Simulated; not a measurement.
`OB(O)c1ccsc1` + `OCO` → `OCB(O)O` + `Oc1ccsc1`  (formal exchange of groups at a B–C bond)

Computed with an electronic-structure code on PBE0-D4/def2-TZVP structures; ΔE is electronic, products minus reactants. CCSD(T)/CBS adds triple-zeta CCSD(T) − MP2 to the extrapolated MP2 energy (def2 sets, frozen cores). This one scheme is used for every species. DFT in def2-TZVPP. One conformer a species, not always the lowest.

```tsv
level	ΔE (kJ/mol)
PBE0-D4	37.8
ωB97X-V	37.8
ωB97M-V	37.9
PBE	35.4
MP2/def2-TZVPP	49.7
CCSD(T)/def2-TZVPP	45.6
HF/def2-QZVPP	42.4
SCS-MP2/def2-QZVPP	46.8
```

What does CCSD(T)/CBS give? (An estimate is asked.)

Computed: +43.9 kJ/mol. The listed levels differ from it by -6.1, -6.1, -6.0, -8.5, 5.8, 1.7, -1.5, 2.9 kJ/mol.

Largest T1 diagnostic among the species: 0.013.

In def2-TZVPP, CCSD(T) changes the Hartree–Fock value by +3.1 kJ/mol (the triples alone add +1.7 kJ/mol) and MP2 changes it by +7.1 kJ/mol. The D4 term adds +3.0 kJ/mol with B3LYP and +2.0 kJ/mol with PBE0; it sums over pairs of atoms, weighted by their polarisabilities, and B3LYP, whose exchange is more repulsive, gets the larger term.

B3LYP here is the variant with VWN-RPA as its local correlation; programs differ in this.

CCSD(T)/CBS has its own doubt, a few kJ/mol and more with outer-core shells, so smaller differences from it don't rank the levels.

Wall-clock times of runs on species here (7 to 13 atoms): PBE0-D4/def2-TZVPP single point (4 runs), 1 to 3.7 s each on 2 to 4 threads, plus one NVIDIA H100 GPU for one of the runs; PBE0-D4/def2-TZVP vibrational analysis, 2.3 min on 4 threads. They ran on various AMD EPYC and Intel Xeon processors. The hosts and some GPUs were shared with other jobs. The program was a development build.
